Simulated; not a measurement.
Exchange energies: the exact (Fock) value of the Kohn-Sham orbitals and density-functional approximations, as 100 (|E| - |E exact|)/|E exact|, negative where the magnitude is too small. Species: Sr2+ [Kr]; Sm50+ [Ne] 3s2; Tc+ [Kr] 4d5 5s1; Re+ [Xe] 4f14 5d5 6s1. All-electron calculation, non-relativistic Kohn-Sham, exchange-only LDA, spin-polarised, spherical densities, point nucleus. Program: a radial shooting solver on a logarithmic mesh with Libxc functionals. Every spin shell is full or empty, so the densities are truly spherical. Functionals are evaluated on that one density, not self-consistently.

functional           Sr2+     Sm50+       Tc+       Re+
exact (hartree)  -101.526  -109.102  -124.064  -309.662
LDA                 -5.44     -7.58     -5.14     -3.81
B88                 +0.05     -0.03     +0.06     +0.18
PBEsol              -2.50     -3.36     -2.37     -1.74
RPBE                -0.19     -0.06     -0.19     -0.11
PW91                0.00     -0.17     +0.02     +0.16
WC                  -0.96     -1.54     -0.89     -0.53
AM05                -5.01     -6.64     -4.76     -3.60
B86b                +0.04     +0.01     +0.04     +0.12
APBE                +0.39     +0.49     +0.38     +0.37
revTPSS             -0.84     -0.74     -0.86     -0.80
SCAN                +0.25     +0.15     +0.23     +0.15
Tao-Mo              -0.70     -0.43     -0.74     -0.73

Time and hardware: 4 timed runs behind this needed 0.1 to 0.31 s of wall time each, on one thread (processor not recorded).
